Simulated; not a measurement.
Polarisabilities and homonuclear dispersion coefficients (atomic units). All-electron calculation, scalar-relativistic Kohn-Sham, PBE, spin-polarised, spherical densities, finite nucleus; Fermi nuclear charge, rms radius of each element as measured or else 0.836 A^(1/3) + 0.57 fm. Program: a radial shooting solver on a logarithmic mesh with Libxc functionals. Response by self-consistent Sternheimer equations with the Hartree and adiabatic LDA kernel, the relativistic mass of each level held fixed and spin-orbit coupling left out. "Uncoupled" leaves out the induced potential. Quadrupole and octupole values are given only where no p, d or f shell is open.

| species | configuration | alpha1 (bohr^3) | alpha1, uncoupled | alpha2 (bohr^5) | alpha3 (bohr^7) | C6 | C8 | recommended alpha1 |
|---|---|---|---|---|---|---|---|---|
| Ar | [Ar] | 12.01 | 17.92 | 61.99 | 708.1 | 70.19 | 1900 | 11.083 +/- 0.007 |
| K+ | [Ar] | 5.721 | 8.830 | 18.15 | 123.6 | 24.51 | 429.5 | - |
| Ca2+ | [Ar] | 3.331 | 5.226 | 7.445 | 35.36 | 11.02 | 140.7 | - |
| Sc3+ | [Ar] | 2.154 | 3.411 | 3.624 | 12.94 | 5.701 | 56.17 | - |
| Ti4+ | [Ar] | 1.489 | 2.370 | 1.964 | 5.523 | 3.232 | 25.49 | - |
| V5+ | [Ar] | 1.079 | 1.721 | 1.147 | 2.622 | 1.957 | 12.68 | - |
| Cr6+ | [Ar] | 0.8094 | 1.293 | 0.7090 | 1.349 | 1.247 | 6.761 | - |
| Mn7+ | [Ar] | 0.6242 | 0.9974 | 0.4580 | 0.7381 | 0.8267 | 3.810 | - |
| Fe8+ | [Ar] | 0.4921 | 0.7860 | 0.3067 | 0.4249 | 0.5664 | 2.247 | - |

Recommended values: Schwerdtfeger and Nagle, table of static dipole polarisabilities (2023 update), measured or computed.

Run times: 9 timed runs behind this needed 0.37 to 3.1 s of wall time each (median 0.39 s), on one thread (processor not recorded).
